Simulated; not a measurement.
All-electron atom: Pa LXXXVII in [He] 2s2 2p1.

Calculated with a radial shooting solver on a logarithmic mesh with Libxc functionals: Dirac Kohn-Sham, relativistic LDA (MacDonald-Vosko exchange, VWN5 correlation), spin-unpolarised, spherical densities, finite nucleus; open shells fill j = l - 1/2 first; Fermi nuclear charge, rms radius 5.6995 fm.

Energy parts (eV):
| part | energy |
|---|---|
| total | -348812.23 |
| kinetic | 467669.51 |
| electron-nucleus | -824969.76 |
| Hartree | 10048.05 |
| exchange-correlation | -1560.02 |

Orbitals (lengths in bohr, moments of r in powers of bohr; <r^-3> diverges for s and p1/2; r(90%) holds 90 % of the orbital's charge):
\begin{tabular}{lrrrrr}
orbital & occ. & eigenvalue (eV) & <1/r> & <r^-3> & r(90%) \\ \hline
1s1/2 & 2 & -123325.9 & 119.7 & - & 0.0257 \\
2s1/2 & 2 & -30857.40 & 31.35 & - & 0.0879 \\
2p1/2 & 1 & -30533.08 & 31.22 & - & 0.0756 \\
2p3/2 & 0 & -26625.77 & 23.35 & 37070 & 0.0876 \\
\end{tabular}

The highest occupied level is 2p1/2 at -30533 eV. The electron density at the nucleus is 5.386e+06 e/bohr^3. The density falls to 0.001 e/bohr^3 at r = 0.23 bohr.

The calculation behind this took 0.03 s of wall time on one thread (processor not recorded).
